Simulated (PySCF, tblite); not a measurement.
Isomers of C7H14. Level: GFN2-xTB in tblite, geometry and Hessian alike; calculated harmonic values, unscaled, isolated species. The method is semi-empirical: single wavenumbers can be off by several per cent or more. One conformer each.

Electronic energies: PBE0/pcSseg-1 single points on the GFN2-xTB geometries (PySCF, gas phase).

```
            SMILES  electronic energy, lowest = 0 (kJ/mol)
      C/C=C(/C)CCC                                    59.3
         CCC1CCCC1                                     0.0
        CCCC=C(C)C                                    60.8
CC[C@@H]1CC[C@H]1C                                    66.7
         C1CCCCCC1                                     4.0
```

Q: How do GFN2-xTB zero-point energies change the relative energies?

A: 
```
            SMILES  ZPE (kJ/mol)  of it from modes above 1550 cm⁻¹  electronic (kJ/mol)  with ZPE, lowest = 0 (kJ/mol)  lowest mode (cm⁻¹)  rings
         CCC1CCCC1         513.2                             250.7                  0.0                            0.0                  31      1
         C1CCCCCC1         517.6                             248.8                  4.0                            8.5                 128      1
      C/C=C(/C)CCC         500.8                             262.6                 59.3                           46.9                  57      0
        CCCC=C(C)C         500.4                             262.5                 60.8                           48.0                  17      0
CC[C@@H]1CC[C@H]1C         508.2                             251.5                 66.7                           61.8                  76      1
```

The zero-point energies span 17.2 kJ/mol, from `CCCC=C(C)C` to `C1CCCCCC1`. The order is unchanged.

Q: And how do the electronic energies of GFN2-xTB itself compare?

A: `CCC1CCCC1` 0.0; `C1CCCCCC1` 13.5; `C/C=C(/C)CCC` 95.3; `CCCC=C(C)C` 94.8; `CC[C@@H]1CC[C@H]1C` 55.0 kJ/mol, lowest = 0. Against the energies above, taken from the same isomer `CCC1CCCC1`, the largest difference is 36.0 kJ/mol.

Q: What do entropy and thermal enthalpy add at 298.15 K and 1 bar (rigid rotor, harmonic oscillator, one conformer each)?

A: 
| SMILES | point group | symmetry number | S (J/(mol K)) | H − H(0) (kJ/mol) | ZPE + H − H(0) − TS (kJ/mol) |
| --- | --- | --- | --- | --- | --- |
| CCC1CCCC1 | C1 | 1 | 364.0 | 22.76 | 427.4 |
| C1CCCCCC1 | C2 | 2 | 332.7 | 20.65 | 439.1 |
| C/C=C(/C)CCC | C1 | 1 | 398.7 | 27.81 | 409.7 |
| CC[C@@H]1CC[C@H]1C | C1 | 1 | 368.9 | 24.22 | 422.4 |

Not tabulated: `CCCC=C(C)C` (lowest mode only 17 cm⁻¹).

Wall times with 21 atoms in the input, where recorded: PBE0/pcSseg-1 NMR shielding in PySCF (5 runs), 27 to 65 s each. They ran on one thread of Arm Neoverse N1 or Arm Neoverse V1 (where recorded). The times give a sense of scale. Some hosts were shared, so the times are rough.
